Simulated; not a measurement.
A further run on the cluster FeC4⁺ (the lowest doublet isomer of a short search).

```yaml
crystal:
  periodic: [false, false, false]
  atoms:
    - {symbol: Fe, position_ang: [-0.892862, -0.581724, -0.005221]}
    - {symbol: C, position_ang: [0.974055, -0.167577, 0.038744]}
    - {symbol: C, position_ang: [-1.071068, 1.293089, -0.102463]}
    - {symbol: C, position_ang: [0.749403, -1.502633, 0.101003]}
    - {symbol: C, position_ang: [0.240471, 0.958855, -0.032073]}
basis:
  gaussian: {orbitals: cc-pVDZ}
total_charge: 1
magnetization: {spin_polarized: true, initial_magnetization: 1}
hamiltonian: {xc: {name: BHLYP}, pseudopotentials: {relativity: scalar}}
scf: {omitted_lower_state_checks: [starts]}
output: {forces: true}
```

```sh
$ dft run in.yaml --threads 4 --pin off --events-out ev --progress --plain --max-ram 4787MiB
```

Output, abridged:

```
Functional definition: BHLYP
999 factors; integrals over basis functions are off by at most 9.0e-4 eV
mean field evaluation 1: about -38646.7921 eV, gradient 1.6e2 eV
mean field evaluation 2: about -38223.2959 eV, gradient 3.0e2 eV
mean field evaluation 4: about -38707.4339 eV, gradient 4.0e1 eV
mean field evaluation 8: about -38714.7103 eV, gradient 3.7e0 eV
mean field evaluation 16: about -38715.3627 eV, gradient 4.4e-1 eV
mean field evaluation 32: about -38716.6001 eV, gradient 2.5e-1 eV
mean field -38716.67044273 eV, -1422.8113956687 hartree, gradient 6.0e-6 eV, S^2 2.381684; 0 other end points of the search recorded, 0 dependent functions left out
reference -38716.67060144 eV, -1422.8114015009 hartree; 25, 24 occupied and 74, 75 virtual orbitals, 999 factors
Total energy: -38716.67060144 eV, -1422.8114015009 hartree
Relativity: scalar
Atom 0 at    -0.892862    -0.581724    -0.005221 Å, force    -3.031751    -1.976313    -0.017135 eV/Å
Atom 1 at     0.974055    -0.167577     0.038744 Å, force    -0.440452     1.394284    -0.013766 eV/Å
Atom 2 at    -1.071068     1.293089    -0.102463 Å, force     1.011491     1.044172     0.009885 eV/Å
Atom 3 at     0.749403    -1.502633     0.101003 Å, force     1.363323     0.502797     0.002490 eV/Å
Atom 4 at     0.240471     0.958855    -0.032073 Å, force     1.097388    -0.964941     0.018527 eV/Å
Dipole moment:    -0.143216    -0.093273    -0.000988 e Å
Checks for a lower state left out: starts
```

It took 20 s on 4 threads of Intel Xeon on a shared host.

The charge 1 doublet is spin-contaminated (final ⟨S²⟩ up to 2.38, 0.75 for a pure state).

The dipole of an ion depends on the origin.
